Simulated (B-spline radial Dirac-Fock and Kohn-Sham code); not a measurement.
Elastic scattering of 5.15 keV positrons by the Rg atom

Level of theory: relativistic (Dirac) partial waves in the static field of the Dirac-Fock atom, without polarisation or absorption potentials; a B-spline atomic structure program.

```tsv
θ (°)	dσ/dΩ (a₀²/sr)
0	244
10	6.74
20	0.963
30	0.311
40	0.137
50	0.0715
60	0.0421
70	0.0270
80	0.0186
90	0.0136
100	0.0104
110	0.00834
120	0.00694
130	0.00597
140	0.00530
150	0.00484
160	0.00454
170	0.00437
180	0.00431
```

The total elastic cross section is 5.08 a₀², the first transport cross section 0.241 a₀² and the second, weighted with (3/2) sin²θ, 0.485 a₀². The mean deflection is ⟨1 − cos θ⟩ = 0.0474, and 0.94 % of the collisions scatter beyond 90°.

Values without a named source are computed, but for edge energies of neutral atoms, which are taken from tables.
